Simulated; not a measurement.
`NCC1O[SiH2]1` and `[SiH3]OC1O[SiH2]1` differ in one atom or group.

PBE0-D4/def2-TZVP geometries, multiplicity 1. Each molecule was computed in one conformer, which needn't be the lowest.

| property | `NCC1O[SiH2]1` |
| --- | --- |
| HOMO energy (ωB97M-V/def2-TZVPP) / eV | -9.08 |
| LUMO energy (PBE0/def2-TZVPP) / eV | -0.56 |
| size of the dipole moment (ωB97M-V/def2-TZVPP) / D | 2.14 |
| LUMO energy (ωB97M-V/def2-TZVPP) / eV | 1.17 |
| LUMO energy (B3LYP/def2-TZVPP) / eV | -0.79 |
| ideal-gas entropy at 298 K and 1 bar (rigid rotor, harmonic PBE0-D4/def2-TZVP) / J/(mol·K) | 324 |

(1) Give the same properties after the change, and the shifts. (Best estimate.)

## Answers

(1) The calculation gave: 
```csv
property,`[SiH3]OC1O[SiH2]1`,shift
HOMO energy (ωB97M-V/def2-TZVPP) / eV,-9.47,-0.39
LUMO energy (PBE0/def2-TZVPP) / eV,-0.75,-0.19
size of the dipole moment (ωB97M-V/def2-TZVPP) / D,2.45,0.31
LUMO energy (ωB97M-V/def2-TZVPP) / eV,1.00,-0.17
LUMO energy (B3LYP/def2-TZVPP) / eV,-0.98,-0.19
"ideal-gas entropy at 298 K and 1 bar (rigid rotor, harmonic PBE0-D4/def2-TZVP) / J/(mol·K)",347,23
```

With PBE0 the HOMO falls by 0.48 eV and the LUMO falls by 0.19 eV, so the gap widens by about 0.29 eV. PBE moves the HOMO by -0.62 eV and ωB97M-V by -0.39 eV. The zero-point energy changes by -68.4 kJ/mol with -3 modes. Dipoles are sizes alone; their direction can turn.

Positive LUMOs are unbound, so they and the gaps depend on the basis.

B3LYP here is the variant with VWN-RPA as its local correlation; programs differ in this.

Wall-clock times of runs on species here (11 to 12 atoms): PBE0-D4/def2-TZVPP single point (2 runs), 1.2 to 3.2 s each; B97M-V/def2-TZVPP single point (2 runs), 3.2 to 10 s each; wB97M-V/def2-TZVPP single point (2 runs), 3.7 to 13 s each; PBE0-D4/def2-TZVP relaxation (2 runs), 12 to 45 s each; PBE0-D4/def2-TZVP vibrational analysis (2 runs), 67 s to 2.7 min each. They ran on 4 threads of AMD EPYC 9R45 or Arm Neoverse V2. The hosts were shared, and the program was a development build.
